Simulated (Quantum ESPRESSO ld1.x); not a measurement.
Am26+, 69 electrons, occupied as [Xe] 4f14 5d1 (the NIST ground configuration). Calculated with ld1.x of Quantum ESPRESSO 7.5: scalar-relativistic Kohn-Sham, LDA (Slater exchange, VWN5 correlation), spin-polarised, spherical densities, point nucleus; open shells are filled with parallel spins first.

Normalised radial functions P(r) = r R(r), r in bohr:

r,5s up,5p down,5d up
0.0007881,0.1547,0.0047,0.0000
0.001026,0.1817,0.0072,0.0000
0.001336,0.2113,0.0109,0.0001
0.00174,0.2427,0.0165,0.0002
0.002266,0.2741,0.0250,0.0003
0.00295,0.3023,0.0377,0.0007
0.003842,0.3224,0.0563,0.0013
0.005002,0.3274,0.0835,0.0026
0.006566,0.3068,0.1233,0.0053
0.00855,0.2509,0.1763,0.0104
0.01113,0.1496,0.2447,0.0201
0.0145,-0.0002,0.3256,0.0381
0.01888,-0.1863,0.4076,0.0705
0.02458,-0.3705,0.4654,0.1254
0.032,-0.4824,0.4577,0.2119
0.04167,-0.4323,0.3345,0.3340
0.05426,-0.1609,0.0667,0.4782
0.07123,0.2894,-0.3127,0.5980
0.09275,0.6469,-0.6094,0.5913
0.1208,0.5844,-0.5810,0.3578
0.1573,-0.0258,-0.0915,-0.1201
0.2048,-0.7789,0.6141,-0.6532
0.2666,-0.9020,0.9180,-0.8571
0.3472,-0.0506,0.3628,-0.4276
0.4521,1.1275,-0.7404,0.4912
0.5887,1.6064,-1.4816,1.2829
0.7727,1.1319,-1.3008,1.3640
1.006,0.4421,-0.6322,0.8233
1.31,0.0885,-0.1633,0.2775
1.706,0.0078,-0.0196,0.0465
2.221,0.0002,-0.0009,0.0032

5s up: eigenvalue -964.01 eV, 4 radial nodes at r = 0.0145, 0.0602, 0.156, 0.351 bohr, <r> = 0.595 bohr, 90 % of the charge inside 0.831 bohr. 5p down: eigenvalue -828.08 eV, 3 radial nodes at r = 0.0571, 0.163, 0.381 bohr, <r> = 0.652 bohr, 90 % of the charge inside 0.913 bohr. 5d up: eigenvalue -690.49 eV, 2 radial nodes at r = 0.148, 0.396 bohr, <r> = 0.709 bohr, 90 % of the charge inside 1.00 bohr.

Run time: the run behind this took 0.97 s on one thread (processor not recorded).
